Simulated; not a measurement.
B(TeMe2)H3 (C2H9BTe), relaxed as a singlet with RKS B3LYP-D4/def2-SVP, starting from the GFN2-xTB geometry. Force threshold 0.02 eV/Å.

In the def2 sets Te takes a core potential; there is no spin–orbit coupling.

Start:

```csv
atom,x (Å),y (Å),z (Å)
B1,1.8402,0.5989,0.3773
Te2,-0.3137,1.1049,-0.1794
C3,-1.2712,-0.1050,1.3203
C4,-0.5625,-0.3909,-1.7064
H5,-0.6573,-0.9763,1.5159
H6,-2.2575,-0.4070,0.9859
H7,-1.3588,0.4822,2.2264
H8,0.0173,-1.2669,-1.4405
H9,-1.6102,-0.6506,-1.8103
H10,-0.1934,0.0124,-2.6415
H11,2.0315,1.1670,1.4032
H12,2.4967,1.0199,-0.5189
H13,1.8387,-0.5885,0.4679
```

```
step  energy (eV)  largest force component (eV/Å)  SCF passes
   1  -10190.5073                           0.738          14
   2  -10190.5671                           0.360          19
   3  -10190.5831                           0.168          20
   4  -10190.5883                           0.066          19
   5  -10190.5889                           0.016          19
```

Force components are those of the run's own axes.

End:

```csv
atom,x (Å),y (Å),z (Å)
B1,1.869,0.619,0.384
Te2,-0.335,1.081,-0.182
C3,-1.283,-0.125,1.344
C4,-0.560,-0.414,-1.730
H5,-0.710,-1.056,1.434
H6,-2.329,-0.317,1.073
H7,-1.230,0.440,2.285
H8,-0.051,-1.324,-1.389
H9,-1.625,-0.594,-1.924
H10,-0.068,-0.025,-2.632
H11,1.997,1.241,1.423
H12,2.477,1.071,-0.569
H13,1.849,-0.596,0.483
```

By distances, no bond broke or formed. The bond that changes most is B1–Te2, from 2.28 to 2.32 Å (atoms count from 1).

No frequencies were taken in this run, so the end may be a saddle point.

Hardware: 4 threads of Arm Neoverse V2 on a shared host. Wall time 7.5 s.
